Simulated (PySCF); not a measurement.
C$_{3}$H$_{8}$AlNO$_{2}$, singlet, at a GFN2-xTB geometry (such geometries of metal compounds can be far from the true shape); CASSCF(8,6)/STO-3G (PySCF).

Here is a job for PySCF.
```python
from pyscf import gto, scf, mcscf
import numpy

mol = gto.Mole()
mol.atom = '''
    Al    0.940136    0.080727   -0.464549
    C     2.164920    1.452384    0.317028
    H     3.123331    1.499589   -0.201896
    H     2.395555    1.252879    1.363412
    H     1.744209    2.456729    0.269575
    O     1.214302   -1.516975   -0.092575
    H     1.542536   -2.373450    0.128130
    O     0.164946    0.443711   -1.890499
    H    -0.127610    0.751467   -2.732941
    C    -3.109461   -0.626673    1.147291
    C    -1.792538   -0.124056    0.915617
    N    -0.739954    0.287272    0.741289
    H    -3.068557   -1.712587    1.226498
    H    -3.752190   -0.349789    0.312228
    H    -3.510887   -0.209008    2.070080
'''
mol.basis = 'sto-3g'
mol.charge = 0
mol.spin = 0
mol.verbose = 4
mol.build()

mf = scf.RHF(mol)
mf.kernel()
mc = mcscf.CASSCF(mf, 6, 8)
mc.fix_spin_(ss=0.0)
mc.kernel()
occ = numpy.linalg.eigvalsh(mc.fcisolver.make_rdm1(mc.ci, mc.ncas, mc.nelecas))[::-1]
ss = mc.fcisolver.spin_square(mc.ci, mc.ncas, mc.nelecas)[0]
print('natural occupations', occ.round(4), ' <S^2>', round(ss, 4))
```

What the program printed (banner, timings and long lists left out):

```
PySCF version 2.14.0

[INPUT] verbose = 4
[INPUT] num. atoms = 15
[INPUT] num. electrons = 62
[INPUT] charge = 0
[INPUT] spin (= nelec alpha-beta = 2S) = 0
[INPUT] symmetry False subgroup None
[INPUT] Mole.unit = angstrom
[INPUT] Symbol           X                Y                Z      unit          X                Y                Z       unit  Magmom
[...]
nuclear repulsion = 349.210989168062
number of shells = 31
number of NR pGTOs = 141
number of NR cGTOs = 47
basis = sto-3g
ecp = {}

******** <class 'pyscf.scf.hf.RHF'> ********
method = RHF
initial guess = minao
damping factor = 0
level_shift factor = 0
DIIS = <class 'pyscf.scf.diis.CDIIS'>
diis_start_cycle = 1
diis_space = 8
diis_damp = 0
SCF conv_tol = 1e-09
SCF conv_tol_grad = None
SCF max_cycles = 50
direct_scf = True
direct_scf_tol = 1e-13
Set gradient conv threshold to 3.16228e-05
Initial guess from minao.
init E= -558.11866238097
[...]
cycle= 1 E= -557.064489625813  delta_E= 1.05  |g|= 0.868  |ddm|= 4.69
[...]
cycle= 2 E= -557.256692589656  delta_E= -0.192  |g|= 0.555  |ddm|= 1.54
[...]
cycle= 3 E= -557.328825895987  delta_E= -0.0721  |g|= 0.126  |ddm|= 0.654
[...]
cycle= 4 E= -557.333750304449  delta_E= -0.00492  |g|= 0.0213  |ddm|= 0.149
[...]
cycle= 5 E= -557.333935454163  delta_E= -0.000185  |g|= 0.00386  |ddm|= 0.0456
[...]
cycle= 6 E= -557.333942226772  delta_E= -6.77e-06  |g|= 0.00116  |ddm|= 0.00891
[...]
cycle= 7 E= -557.333942886703  delta_E= -6.6e-07  |g|= 0.000288  |ddm|= 0.00265
[...]
cycle= 8 E= -557.333942967171  delta_E= -8.05e-08  |g|= 0.00015  |ddm|= 0.000651
[...]
cycle= 9 E= -557.333943004391  delta_E= -3.72e-08  |g|= 5.5e-05  |ddm|= 0.000587
[...]
cycle= 10 E= -557.333943009298  delta_E= -4.91e-09  |g|= 8.4e-06  |ddm|= 0.000274
[...]
cycle= 11 E= -557.333943009368  delta_E= -6.98e-11  |g|= 2.38e-06  |ddm|= 2.8e-05
[...]
Extra cycle  E= -557.333943009372  delta_E= -4.32e-12  |g|= 1.16e-06  |ddm|= 4.49e-06
converged SCF energy = -557.333943009372

******** <class 'pyscf.mcscf.mc1step.CASSCF'> ********
CAS (4e+4e, 6o), ncore = 27, nvir = 14
max_cycle_macro = 50
max_cycle_micro = 4
conv_tol = 1e-07
conv_tol_grad = None
orbital rotation max_stepsize = 0.02
orbital rotation threshold for CI restart = 0.01
augmented hessian ah_max_cycle = 30
augmented hessian ah_conv_tol = 1e-12
augmented hessian ah_linear dependence = 1e-14
augmented hessian ah_level shift = 1e-08
augmented hessian ah_start_tol = 2.5
augmented hessian ah_start_cycle = 3
augmented hessian ah_grad_trust_region = 3
kf_trust_region = 3
kf_interval = 4
ci_response_space = 4
ci_grad_trust_region = 3
with_dep4 0
natorb = False
canonicalization = True
sorting_mo_energy = False
ao2mo_level = 2
internal_rotation = False
******** <class 'pyscf.fci.addons.SpinPenaltyFCISolver'> ********
max. cycles = 50
conv_tol = 1e-08
davidson only = True
linear dependence = 1e-12
level shift = 0.001
max iter space = 12
nroots = 1
pspace_size = 400
spin = None
CASCI E = -557.333983162672  S^2 = 0.0000000
Set conv_tol_grad to 0.000316228
macro iter   1 ( 12 JK    3 micro), CASSCF E = -557.334045122860  dE = -6.19601883e-05  S^2 = 0.0000000
               |grad[o]|=0.000277  |grad[c]|=0.00351  |ddm|=0.00284  |maxRot[o]|=0.0963
macro iter   2 (  7 JK    2 micro), CASSCF E = -557.334107464792  dE = -6.23419317e-05  S^2 = 0.0000000
               |grad[o]|=0.000597  |grad[c]|=0.00298  |ddm|=0.00139  |maxRot[o]|=0.0588
macro iter   3 (  7 JK    2 micro), CASSCF E = -557.334235804182  dE = -1.28339390e-04  S^2 = 0.0000000
               |grad[o]|=0.00115  |grad[c]|=0.00248  |ddm|=0.00193  |maxRot[o]|=0.0699
macro iter   4 (  7 JK    2 micro), CASSCF E = -557.334478935531  dE = -2.43131350e-04  S^2 = 0.0000000
               |grad[o]|=0.00156  |grad[c]|=0.00138  |ddm|=0.00288  |maxRot[o]|=0.0699
macro iter   5 (  7 JK    2 micro), CASSCF E = -557.334877231865  dE = -3.98296333e-04  S^2 = 0.0000000
               |grad[o]|=0.00223  |grad[c]|=0.00147  |ddm|=0.00436  |maxRot[o]|=0.0699
[...]
               |grad[o]|=0.000735  |grad[c]|=0.00115  |ddm|=5.62e-05  |maxRot[o]|=0.00392
macro iter  33 ( 17 JK    4 micro), CASSCF E = -557.428943906387  dE = -1.33826643e-06  S^2 = 0.0000000
               |grad[o]|=0.000929  |grad[c]|=0.00153  |ddm|=0.00011  |maxRot[o]|=0.0179
macro iter  34 (  7 JK    2 micro), CASSCF E = -557.428944668014  dE = -7.61627120e-07  S^2 = 0.0000000
               |grad[o]|=0.000542  |grad[c]|=0.000877  |ddm|=0.000143  |maxRot[o]|=0.016
macro iter  35 (  7 JK    2 micro), CASSCF E = -557.428946110874  dE = -1.44285923e-06  S^2 = 0.0000000
               |grad[o]|=0.000386  |grad[c]|=0.00995  |ddm|=0.000105  |maxRot[o]|=0.0479
macro iter  36 (  7 JK    2 micro), CASSCF E = -557.428951244364  dE = -5.13349096e-06  S^2 = 0.0000000
               |grad[o]|=0.00045  |grad[c]|=0.00631  |ddm|=0.000152  |maxRot[o]|=0.0578
macro iter  37 (  7 JK    2 micro), CASSCF E = -557.428963413689  dE = -1.21693240e-05  S^2 = 0.0000000
               |grad[o]|=0.000523  |grad[c]|=0.00244  |ddm|=0.00032  |maxRot[o]|=0.0635
macro iter  38 (  7 JK    2 micro), CASSCF E = -557.428984538177  dE = -2.11244889e-05  S^2 = 0.0000000
               |grad[o]|=0.000575  |grad[c]|=0.00696  |ddm|=0.000564  |maxRot[o]|=0.0665
macro iter  39 (  7 JK    2 micro), CASSCF E = -557.429013425424  dE = -2.88872462e-05  S^2 = 0.0000000
               |grad[o]|=0.00041  |grad[c]|=0.00455  |ddm|=0.000414  |maxRot[o]|=0.0681
macro iter  40 (  7 JK    2 micro), CASSCF E = -557.429052115952  dE = -3.86905283e-05  S^2 = 0.0000000
               |grad[o]|=0.000529  |grad[c]|=0.00191  |ddm|=0.000222  |maxRot[o]|=0.0689
macro iter  41 (  7 JK    2 micro), CASSCF E = -557.429102224602  dE = -5.01086498e-05  S^2 = 0.0000000
               |grad[o]|=0.000501  |grad[c]|=0.00794  |ddm|=0.000205  |maxRot[o]|=0.0693
macro iter  42 (  7 JK    2 micro), CASSCF E = -557.429171252723  dE = -6.90281214e-05  S^2 = 0.0000000
               |grad[o]|=0.000783  |grad[c]|=0.0115  |ddm|=0.000273  |maxRot[o]|=0.0695
macro iter  43 (  7 JK    2 micro), CASSCF E = -557.429262721328  dE = -9.14686048e-05  S^2 = 0.0000000
               |grad[o]|=0.000858  |grad[c]|=0.0115  |ddm|=0.000287  |maxRot[o]|=0.0693
macro iter  44 (  7 JK    2 micro), CASSCF E = -557.429388994762  dE = -1.26273434e-04  S^2 = 0.0000000
               |grad[o]|=0.00123  |grad[c]|=0.00737  |ddm|=0.0004  |maxRot[o]|=0.0696
macro iter  45 (  7 JK    2 micro), CASSCF E = -557.429543833728  dE = -1.54838966e-04  S^2 = 0.0000000
               |grad[o]|=0.0014  |grad[c]|=0.00157  |ddm|=0.000329  |maxRot[o]|=0.0697
macro iter  46 (  7 JK    2 micro), CASSCF E = -557.429751803593  dE = -2.07969865e-04  S^2 = 0.0000000
               |grad[o]|=0.00182  |grad[c]|=0.00464  |ddm|=0.000367  |maxRot[o]|=0.0697
macro iter  47 (  7 JK    2 micro), CASSCF E = -557.430003546070  dE = -2.51742476e-04  S^2 = 0.0000000
               |grad[o]|=0.00207  |grad[c]|=0.00636  |ddm|=0.000405  |maxRot[o]|=0.0697
macro iter  48 (  7 JK    2 micro), CASSCF E = -557.430259821818  dE = -2.56275748e-04  S^2 = 0.0000000
               |grad[o]|=0.00253  |grad[c]|=0.00921  |ddm|=0.000492  |maxRot[o]|=0.066
macro iter  49 (  4 JK    1 micro), CASSCF E = -557.430281657815  dE = -2.18359977e-05  S^2 = 0.0000000
               |grad[o]|=0.00164  |grad[c]|=0.00117  |ddm|=0.000689  |maxRot[o]|=0.0163
macro iter  50 ( 17 JK    4 micro), CASSCF E = -557.430039920149  dE =  2.41737666e-04  S^2 = 0.0000000
               |grad[o]|=0.00471  |grad[c]|=0.00723  |ddm|=0.00206  |maxRot[o]|=0.102
1-step CASSCF not converged,  50 macro (532 JK 131 micro) steps
CASSCF canonicalization
Density matrix diagonal elements [1.9599455  1.98569124 1.94198819 1.96689699 0.07283376 0.07264432]
CASSCF energy = -557.430039920149
CASCI E = -557.430039920149  E(CI) = -17.2695778106356  S^2 = 0.0000000
natural occupations [1.9989 1.9941 1.9312 1.9309 0.0726 0.0723]  <S^2> 0.0
```

The run did not converge; its last values are not results.
